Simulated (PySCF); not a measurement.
## Ionisation energy of Lr⁶³⁺ by level of theory

Lr⁶³⁺ [Kr] 4d4 (5D) → Lr⁶⁴⁺ [Kr] 4d3 (4F), as a difference of total energies. Computed with PySCF 2.14 in an uncontracted even-tempered set (18 s from 10 bohr⁻², ratio 2.5; 14 p from 14 bohr⁻², ratio 2.5; 8 d from 14 bohr⁻², ratio 2.5; 4 f from 57 bohr⁻², ratio 2.7; 3 g from 86 bohr⁻², ratio 2.7), with the spin-free X2C one-electron Hamiltonian (Gaussian nucleus). Correlated levels: outer shells: [Ar] 3d10 frozen; virtual orbitals above 40 to 60 times the deepest correlated orbital energy dropped. The calculations carry no spin-orbit coupling.

```
                method  ionisation energy (eV)
                   UHF                  4307.5
                   LDA                  4308.6
                   PBE                  4308.4
                  PBE0                  4308.7
                r2SCAN                  4308.4
    MP2 (outer shells)                  4307.5
SCS-MP2 (outer shells)                  4307.3
```

Spin-orbit coupling is strong in these open shells (close to jj coupling). The scalar numbers leave it out and a first-order estimate fails, so it can dominate the gap to the real levels.

Breit and QED terms and the two-electron picture change are absent.

For comparison: 4360 ± 19 eV (theoretical estimate listed by NIST; NIST Atomic Spectra Database, ionization energies).
